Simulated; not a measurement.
Zn4+, 26 electrons, occupied as [Ar] 3d8.

Calculated with a radial shooting solver on a logarithmic mesh with Libxc functionals: scalar-relativistic Kohn-Sham, r2SCAN, spin-unpolarised, spherical densities, finite nucleus; meta-GGA in the generalised Kohn-Sham scheme; Fermi nuclear charge, rms radius 3.9283 fm.

Energy parts (hartree):
| part | energy |
|---|---|
| total | -1791.48930 |
| kinetic | 1820.24952 |
| electron-nucleus | -4254.00771 |
| Hartree | 712.09117 |
| exchange-correlation | -69.82228 |

Orbitals (lengths in bohr, moments of r in powers of bohr; r(max) is where P^2 peaks):
| orbital | occ. | eigenvalue (hartree) | r(max) | <r^2> | <1/r> |
|---|---|---|---|---|---|
| 1s | 2 | -353.6051 | 0.03291 | 0.003407 | 30.22 |
| 2s | 2 | -45.48569 | 0.1891 | 0.06019 | 6.603 |
| 2p | 6 | -39.69220 | 0.1522 | 0.04818 | 6.463 |
| 3s | 2 | -7.32060 | 0.5849 | 0.5189 | 2.116 |
| 3p | 6 | -5.55902 | 0.5883 | 0.5691 | 1.970 |
| 3d | 8 | -2.70812 | 0.5528 | 0.7412 | 1.665 |

The highest occupied level is 3d at -73.692 eV. The density falls to 0.001 e/bohr^3 at r = 2.39 bohr. For comparison, the ionisation energy in NIST's Atomic Spectra Database is 83 eV (semi-empirical). In exact Kohn-Sham theory the highest level is minus the ionisation energy, but local and semilocal functionals leave it too shallow, through self-interaction and a potential that decays too fast; potentials with the right tail come closer.

Beside tabulated values, note that spin-unpolarised runs miss the spin-polarisation part of the exchange energy of open shells.

The run behind this needed 0.07 s (wall time) on one thread of AMD EPYC 7R43. The host was shared with other jobs.
